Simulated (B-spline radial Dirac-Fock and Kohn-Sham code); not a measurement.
Compton profile of Pa²¹⁺

System: protactinium as Pa²¹⁺, configuration [Xe] 4f14 5d2.

The computed values come from a radial B-spline solver: the impulse approximation on relativistic Hartree-Fock (Dirac-Fock) wave functions, averaged over the configuration. pz is in atomic units of momentum; subshell profiles are per electron, for a selection of subshells; open shells are spread over both j values by their weights.

```
  pz   J total   J 2p1/2   J 4d5/2   J 5p3/2   J 5d5/2
   0     4.348    0.0130    0.0612     0.157     0.128
0.29     4.335    0.0130    0.0612     0.157     0.128
0.41     4.323    0.0130    0.0612     0.157     0.128
0.58     4.298    0.0130    0.0612     0.157     0.128
0.82     4.247    0.0130    0.0612     0.155     0.128
 1.2     4.126    0.0130    0.0612     0.149     0.127
 1.6     3.948    0.0130    0.0611     0.136     0.124
 2.3     3.546    0.0130    0.0609    0.0985     0.111
 3.3     2.959    0.0130    0.0595    0.0431    0.0702
 4.7     2.404    0.0130    0.0532    0.0153    0.0209
 6.7     1.831    0.0130    0.0358    0.0128   0.00770
 9.5     1.145    0.0129    0.0132   0.00339   0.00534
  13    0.6797    0.0125   0.00334   0.00151   0.00126
  19    0.3343    0.0113   0.00238  0.000724  0.000542
  27    0.1547   0.00887   0.00125  0.000119  0.000324
  39   0.06206   0.00510  0.000250  9.23e-05  6.71e-05
  55   0.02433   0.00211  2.95e-05  3.71e-05  7.93e-06
  78  0.009177  0.000602  2.21e-06  7.39e-06    < 1e-6
```

J(0) = 4.348. The 5p3/2 subshell gives the largest part, 14 %.

Mean momentum ⟨p⟩ by subshell (a.u.): 1s1/2 109, 2s1/2 38.8, 2p1/2 50.3, 2p3/2 40.8, 3s1/2 19.3, 3p1/2 22.9, 3p3/2 20.1, 3d3/2 24.1, 3d5/2 23.2, 4s1/2 10.3, 4p1/2 11.6, 4p3/2 10.4, 4d3/2 11.7, 4d5/2 11.4, 4f5/2 12.4, 4f7/2 12.3, 5s1/2 5.47, 5p1/2 5.94, 5p3/2 5.49, 5d3/2 5.85, 5d5/2 5.72.
